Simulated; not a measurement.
A made-up structure of CHBSSe, singlet:

Se1  (-2.057, -1.149, 1.215)
C2  (-0.624, -0.281, 0.216)
B3  (0.900, 0.309, -0.095)
S4  (-0.376, 0.591, -1.582)
H5  (2.157, 0.530, 0.246)
(Å)

It is relaxed with PBE-D4/def2-SVP and then PBE0-D4/def2-TZVP. Atoms count as bonded within 1.22 times the sum of their covalent radii (H–H: 0.88 Å). The end point is not checked to be a true minimum.

(1) Does its bonding change? (Judge from chemistry; the calculation decides.)

Results:

(1) The calculation gives: No: no bond forms or breaks.

Where it ends: The first stage lowers the energy by 1.39 eV in 6 steps. It ends as CHBSSe ([Se][C]1[BH][S]1):
Se1  (-1.836, -1.026, 1.085)
C2  (-0.557, -0.251, 0.193)
B3  (0.803, 0.276, -0.085)
S4  (-0.336, 0.527, -1.412)
H5  (1.926, 0.474, 0.219)
(Å)

Labels in which every atom is bracketed show which atoms are joined, not bond orders.

For scale, one of the runs: PBE0-D4/def2-TZVP relaxation, 153 basis functions, launched by `dft run in.yaml --threads 2 --pin off --events-out ev --progress --plain --max-ram 4352MiB`. The run took about 33 s on 2 CPU threads of an Arm Neoverse V1 (shared host).
